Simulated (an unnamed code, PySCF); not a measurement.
Energy difference R1 → P1 + P2, each structure at its B3LYP-D3(BJ)/def2-TZVP stationary point, reached from a drawn start (curvature not checked).
R1, H7NO4Si (SMILES N[Si](O)(O)O.O) (charge 0, multiplicity 1):
```xyz
13

N      1.118    -0.100    -0.806
Si    -0.544     0.363    -0.635
O     -0.615     1.526     0.515
O     -1.130     0.970    -2.031
O     -1.394    -0.984    -0.251
H      1.308    -0.864    -1.441
H      1.777     0.648    -0.977
H     -0.351     1.226     1.394
H     -2.048     1.254    -2.046
H     -1.157    -1.368     0.602
O      0.647    -0.794     1.949
H      1.233    -1.177     2.608
H      1.157    -0.700     1.119
```
P1: H4O4Si (SMILES O[Si](O)(O)O), charge 0, multiplicity 1.
P2, NH3 (SMILES N) (charge 0, multiplicity 1):
```csv
atom,x (Å),y (Å),z (Å)
N,0.0000,0.0000,0.2791
H,0.0000,0.9428,-0.0930
H,0.8165,-0.4714,-0.0930
H,-0.8165,-0.4714,-0.0930
```

P less R. No zero-point or thermal terms. One arrangement of each flexible species, with no search for the lowest. No counterpoise correction.

Cores are frozen in the correlated methods. CBS: X⁻³ extrapolation of the correlation energy, Hartree–Fock from the larger set.

Run with the unnamed code (Gaussian orbitals); PySCF for the D3/D4 terms. No computed number here is a measurement.

Task: Give the reaction energy at the level MP2/CBS(aug-cc-pV(T+d)Z, aug-cc-pV(Q+d)Z) + ΔCCSD(T)/aug-cc-pV(D+d)Z.

Result: -0.10 eV

Task: Estimate the reaction energy that B3LYP-D4/def2-TZVPPD returns for this input.

Result: -0.08 eV

Task: Predict the reaction energy from MP2/aug-cc-pV(T+d)Z.

Result: -0.07 eV

The unnamed code is an electronic-structure program.
